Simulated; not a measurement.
Values are calculated unless marked as measured or tabulated.
Re4+, 71 electrons, occupied as [Xe] 4f14 5d3 (the NIST ground configuration). Code: a radial shooting solver on a logarithmic mesh with Libxc functionals. Model: scalar-relativistic Kohn-Sham, exchange-only r2SCAN, spin-polarised, spherical densities, finite nucleus; open shells are filled with parallel spins first (spin-orbit coupling, left out, can overturn this in heavy ions); meta-GGA in the generalised Kohn-Sham scheme; Fermi nuclear charge, rms radius 5.3698 fm.

Local quantities along the radius. ELF = 1/(1 + alpha^2) is the electron localisation function; alpha = (tau - tau_W)/tau_unif compares the Pauli kinetic energy density with that of the uniform gas (summed over spins). tau is taken from the large components.

r (bohr)	ELF	alpha
0.000891	0.999	0.02281
0.001179	0.999	0.02406
0.001572	0.999	0.02619
0.002081	0.999	0.02950
0.002775	0.999	0.03495
0.003701	0.998	0.04395
0.004897	0.997	0.05903
0.006531	0.992	0.08773
0.008642	0.980	0.1439
0.01153	0.931	0.2717
0.01525	0.764	0.5551
0.02034	0.454	1.096
0.02713	0.333	1.416
0.0359	0.498	1.004
0.04788	0.716	0.6291
0.06335	0.703	0.6497
0.08449	0.427	1.158
0.1127	0.394	1.241
0.1491	0.676	0.6921
0.1989	0.652	0.7308
0.2631	0.277	1.615
0.3509	0.525	0.9514
0.4681	0.713	0.6342
0.6193	0.508	0.9839
0.826	0.341	1.390
1.093	0.574	0.8615
1.458	0.609	0.8019
1.929	0.345	1.378
2.572	0.090	3.172
3.431	0.009	10.30
4.54	0.000	61.08

On this mesh the ELF has minima near r = 0.027, 0.098, 0.26, 0.83 bohr, which separate the shells, and maxima near 0.055 (0.74), 0.17 (0.72), 0.47 (0.71), 1.3 (0.64).

Self-consistent cycle (total energy in hartree, residual of the potential): 1: -16642.54038, 2e+01; 2: -16674.52377, 1e+01; 3: -16683.00657, 2e+00; 4: -16683.13108, 2e+00; 5: -16683.56740, 1e-01; 6: -16683.58388, 4e-02; 7: -16683.58402, 3e-02; 8: -16683.58416, 3e-04; 9: -16683.58416, 1e-04; 10: -16683.58416, 5e-06.

Run time: the run behind this took 0.28 s of wall time on one thread (processor not recorded).
